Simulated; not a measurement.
Results of a calculation; reference values are marked as such.
Species: the thorium ion Th2+. Configuration: [Rn] 5f1 6d1.

Level of theory: scalar-relativistic Kohn-Sham, SCAN, spin-polarised, spherical densities, finite nucleus; open shells are filled with parallel spins first (spin-orbit coupling, left out, can overturn this in heavy ions); meta-GGA in the generalised Kohn-Sham scheme; Fermi nuclear charge, rms radius 5.7848 fm (a radial shooting solver on a logarithmic mesh with Libxc functionals).

Energy parts (hartree):
total: -26436.8373
kinetic: 30783.5903
electron-nucleus: -66611.1444
Hartree: 9845.5547
exchange-correlation: -454.8379

Orbitals (lengths in bohr, moments of r in powers of bohr; <r^-3> diverges for s and p1/2; r(max) is where P^2 peaks):
| orbital | occ. | eigenvalue (hartree) | <r> | <r^-3> | r(max) |
|---|---|---|---|---|---|
| 1s down | 1 | -4043.911 | 0.01410 | - | 0.008451 |
| 1s up | 1 | -4043.911 | 0.01410 | - | 0.008451 |
| 2s up | 1 | -751.4658 | 0.05920 | - | 0.04992 |
| 2s down | 1 | -751.4654 | 0.05920 | - | 0.04992 |
| 2p up | 3 | -629.1472 | 0.05486 | 43310 | 0.04242 |
| 2p down | 3 | -629.1468 | 0.05486 | 43310 | 0.04242 |
| 3s up | 1 | -189.1458 | 0.1526 | - | 0.1410 |
| 3s down | 1 | -189.1434 | 0.1526 | - | 0.1410 |
| 3p up | 3 | -154.8363 | 0.1564 | 10420 | 0.1433 |
| 3p down | 3 | -154.8336 | 0.1564 | 10420 | 0.1433 |
| 3d up | 5 | -123.8913 | 0.1423 | 1178 | 0.1172 |
| 3d down | 5 | -123.8887 | 0.1423 | 1178 | 0.1172 |
| 4s up | 1 | -48.07985 | 0.3316 | - | 0.3149 |
| 4s down | 1 | -48.07727 | 0.3316 | - | 0.3149 |
| 4p up | 3 | -36.81621 | 0.3561 | 2705 | 0.3352 |
| 4p down | 3 | -36.81381 | 0.3561 | 2705 | 0.3352 |
| 4d up | 5 | -25.05699 | 0.3705 | 277.9 | 0.3389 |
| 4d down | 5 | -25.05409 | 0.3705 | 277.8 | 0.3389 |
| 4f up | 7 | -12.51354 | 0.3704 | 61.10 | 0.2967 |
| 4f down | 7 | -12.50931 | 0.3703 | 61.10 | 0.2967 |
| 5s up | 1 | -10.85138 | 0.6992 | - | 0.6606 |
| 5s down | 1 | -10.84309 | 0.6989 | - | 0.6605 |
| 5p up | 3 | -7.43436 | 0.7861 | 611.1 | 0.7332 |
| 5p down | 3 | -7.42181 | 0.7855 | 612.4 | 0.7328 |
| 5d up | 5 | -3.71620 | 0.9330 | 50.42 | 0.8332 |
| 5d down | 5 | -3.69428 | 0.9318 | 50.67 | 0.8322 |
| 6s up | 1 | -2.08842 | 1.554 | - | 1.418 |
| 6s down | 1 | -2.07322 | 1.561 | - | 1.423 |
| 6p up | 3 | -1.27332 | 1.904 | 97.67 | 1.706 |
| 6p down | 3 | -1.25269 | 1.888 | 99.13 | 1.687 |
| 6d up | 1 | -0.51590 | 2.837 | 4.564 | 2.432 |
| 5f up | 1 | -0.50806 | 1.660 | 4.031 | 1.172 |

The highest occupied level is 5f up at -13.825 eV. For comparison, the ionisation energy in NIST's Atomic Spectra Database is 18.32 eV (semi-empirical). In exact Kohn-Sham theory the highest level is minus the ionisation energy, but local and semilocal functionals leave it too shallow, through self-interaction and a potential that decays too fast; potentials with the right tail come closer. Spin moment in Bohr magnetons: 2. The spin density at the nucleus is 10.96 e/bohr^3 (1s 0.04, 2s -0.34, 3s -1.75, 4s 1.65, 5s -4.35, 6s 15.71). The density falls to 0.001 e/bohr^3 at r = 4.12 bohr.

Empty levels of this run are not shown, since the potential may be unsettled where no density lies.

Run time: the calculation behind this took 0.47 s on one thread (processor not recorded).
